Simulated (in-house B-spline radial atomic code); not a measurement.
**PBE excitations of Og6+**

Method: PBE. Computed with a B-spline radial code for spherical atoms: linear response of the closed shell [Rn] 5f14 6d10 7s2 with the functional's adiabatic kernel; scalar-relativistic (spin-free one-electron X2C), finite nucleus, no spin-orbit coupling, no double excitations, S, P, D and F terms only; shells from n = 5 respond. Only terms of natural parity with L up to 3 were computed.

The configuration is carried over from the isoelectronic series.

Spin-orbit coupling is strong here, so these LS terms don't match observed levels.

Command:
```bash
python run_td.py task.json out
```
Settings (radii: box in bohr, nucleus in fm):
```
Z                        118
electrons                112
configuration            [Rn] 5f14 6d10 7s2
hamiltonian              x2c
method                   pbe,pbe
box_radius               14.35
rms_radius               6.13519
intervals                69
```

Time taken, with all properties: 3.2 s on 1 thread of Intel(R) Xeon(R) Platinum 8488C (Sapphire Rapids), on a shared host.

The lowest states, in the order of their Tamm-Dancoff energies; the method's threshold (minus the highest occupied level) is 87.48 eV. Labels give the largest channel, * marks a mixed state, and oscillator strengths are full-response dipole values. Semilocal kernels can invert the small singlet-triplet splittings of Rydberg terms. Energies in eV:

```
     state  full response  Tamm-Dancoff  oscillator strength
7s → 7p 3P         24.972        25.016                    -
7s → 7p 1P         27.528        27.809                 1.46
6d → 7p 3P          36.45         36.48                    -
6d → 7p 3F          36.53         36.56                    -
6d → 7p 1F          37.26         37.27                    -
6d → 7p 1P          38.60         38.77                 1.63
7s → 6f 3F              ?             ?                    -
7s → 6f 1F          43.42         43.44                    -
7s → 8s 3S          45.68         45.69                    -
7s → 7d 3D          46.16         46.17                    -
7s → 8s 1S          46.40         46.43                    -
7s → 7d 1D          46.61         46.62                    -
6d → 6f 3P          52.91         52.97                    -
6d → 6f 3F          53.67         53.69                    -
6d → 6f 1F              ?             ?                    -
7s → 8p 3P          55.18         55.18                    -
```

(1) Where does 6d → 6f 1F lie?

(2) Where does 7s → 6f 3F lie?

(3) How large is the singlet-triplet splitting of 7s → 7p (P terms) in Tamm-Dancoff?

(4) What polarisabilities and dispersion coefficient does the method give?

Answers

(1) At 55.10 eV in full response, 55.14 eV in Tamm-Dancoff.

(2) At 42.13 eV in full response, 42.16 eV in Tamm-Dancoff.

(3) 2.79 eV, from the unrounded values.

(4) Dipole 4.776 bohr³, quadrupole 8.08 bohr⁵, C6 31.82 hartree·bohr⁶ for two such species.
